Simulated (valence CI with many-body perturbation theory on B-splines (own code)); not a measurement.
**Energy levels of Ac76+**

Computed by configuration interaction combined with many-body perturbation theory (CI+MBPT): three valence electrons over a frozen Dirac-Fock core [Ne], radial functions for each j: 9 s, 9 p, 8 d, 6 f, 3 g, 1 h, with the one-electron correlation potential Σ1, the two-electron term Σ2, the three-electron term Σ3, Breit, model QED; selected CI, second order for the rest, scaled by the run's own slope (own B-spline code, finite nucleus).

The last digits are not significant, and no measured levels were compared; by estimate large intervals hold to a few tenths of a per cent, small ones and those within an open d or f shell to about a per cent.

Levels 1 to 33 of 33, with energies above the lowest level, (3s^2 3p1/2) J=1/2. "Leading %" is the weight of the configuration and term that name the level; weights of strongly mixed levels are sums over their largest components and can fall short, so below about 35 % the name and the second component can differ from the true leading terms, or belong to a minority configuration. In the jj column 3d3/2^4 stands for four electrons in 3d with j = 3/2. Lifetimes count E1, E2, E3, M1 and M2 decay at the calculated energies, and are blank where another channel may lead or the interval is too uncertain; long ones can be off by a factor of two.

```tsv
No.	Configuration	Term	J	E (eV)	Leading %	Lifetime	g	Leading jj
1	3s2 3p	2P°	1/2	0.0	100		0.636	3s^2 3p1/2 (100 %)
2	3s 3p2	4P	1/2	229.1	49	15.0 ps	2.038	3s 3p1/2^2 (100 %)
3	3s2 3p	2P°	3/2	893.1	99	136 ps	1.313	3s^2 3p3/2 (99 %)
4	3s 3p2	4P	3/2	1081.8	87	11.4 ps	1.601	3s 3p1/2 3p3/2 (99 %)
5	3s 3p2	2D	5/2	1105.6	64	39.3 ps	1.318	3s 3p1/2 3p3/2 (99 %)
6	3s 3p2	2D	3/2	1128.3	41	337 fs	0.967	3s 3p1/2 3p3/2 (73 %)
7	3s 3p2	2P	1/2	1144.2	68	65.7 fs	1.286	3s 3p1/2 3p3/2 (100 %)
8	3s2 3d	2D	3/2	1193.3	72	48.0 fs	0.834	3s^2 3d3/2 (72 %)
9	3s 3p 3d	4F°	3/2	1344.2	54	3.47 ps	0.716	3s 3p1/2 3d3/2 (80 %)
10	3p3	2P°	3/2	1363.9	29	485 fs	1.054	3p1/2^2 3p3/2 (60 %)
11	3s2 3d	2D	5/2	1370.3	98	1.37 ps	1.183	3s^2 3d5/2 (98 %)
12	3s 3p 3d	4F°	5/2	1371.5	38	22.0 ps	1.002	3s 3p1/2 3d3/2 (99 %)
13	3s 3p 3d	4D°	1/2	1406.6	54	85.4 fs	0.410	3s 3p1/2 3d3/2 (100 %)
14	3s 3p 3d	4D°	3/2	1420.1	26	49.8 fs	1.260	3s 3p1/2 3d3/2 (80 %)
15	3s 3p 3d	4P°	5/2	1563.7	38	1.43 ps	1.343	3s 3p1/2 3d5/2 (100 %)
16	3s 3p 3d	2F°	7/2	1583.4	39	1.71 ps	1.223	3s 3p1/2 3d5/2 (100 %)
17	3s 3p 3d	2F°	5/2	1596.1	50	1.54 ps	1.028	3s 3p1/2 3d5/2 (99 %)
18	3s 3p 3d	2P°	3/2	1600.5	38	674 fs	1.112	3s 3p1/2 3d5/2 (96 %)
19	3p2 3d	2D	3/2	1623.9	43	4.26 ps	0.773	3p1/2^2 3d3/2 (99 %)
20	3p2 3d	2D	5/2	1837.1	36	1.34 ps	1.183	3p1/2^2 3d5/2 (99 %)
21	3s 3p2	4P	5/2	1988.7	64	274 fs	1.434	3s 3p3/2^2 (100 %)
22	3s 3p2	2S	1/2	2036.8	67	90.5 fs	1.941	3s 3p3/2^2 (99 %)
23	3s 3p2	2P	3/2	2045.8	58	44.5 fs	1.183	3s 3p3/2^2 (99 %)
24	3p3	2D°	5/2	2232.8	55	185 fs	1.185	3p1/2 3p3/2^2 (55 %)
25	3p3	4S°	3/2	2242.9	47	66.7 fs	1.423	3p1/2 3p3/2^2 (85 %)
26	3p3	2P°	1/2	2262.3	43	88.5 fs	1.482	3s 3p3/2 3d3/2 (56 %)
27	3s 3p 3d	4D°	3/2	2265.5	42	71.7 fs	1.251	3s 3p3/2 3d3/2 (91 %)
28	3s 3p 3d	4P°	1/2	2269.6	39	95.8 fs	1.318	3s 3p3/2 3d3/2 (63 %)
29	3s 3p 3d	2F°	7/2	2274.1	45	119 fs	1.199	3s 3p3/2 3d3/2 (98 %)
30	3p3	2D°	5/2	2275.7	29	57.4 fs	1.163	3s 3p3/2 3d3/2 (69 %)
31	3s 3p 3d	2D°	3/2	2312.7	57	40.4 fs	0.994	3s 3p3/2 3d3/2 (92 %)
32	3s 3p 3d	2F°	5/2	2326.3	59	34.5 fs	0.979	3s 3p3/2 3d3/2 (86 %)
33	3s 3p 3d	2P°	1/2	2335.8	56	31.6 fs	0.613	3s 3p3/2 3d3/2 (80 %)
```

The ionisation energy to 3s2 1S_0 of the next ion comes out as 10666 eV (NIST: 10660 ± 110 eV (theoretical)). All 33 levels together are meant to be complete up to 2405.2 eV.

Cost: the run behind this took 16 s of wall time on one thread of Arm Neoverse V1. The host was shared with other jobs, which can slow a run.
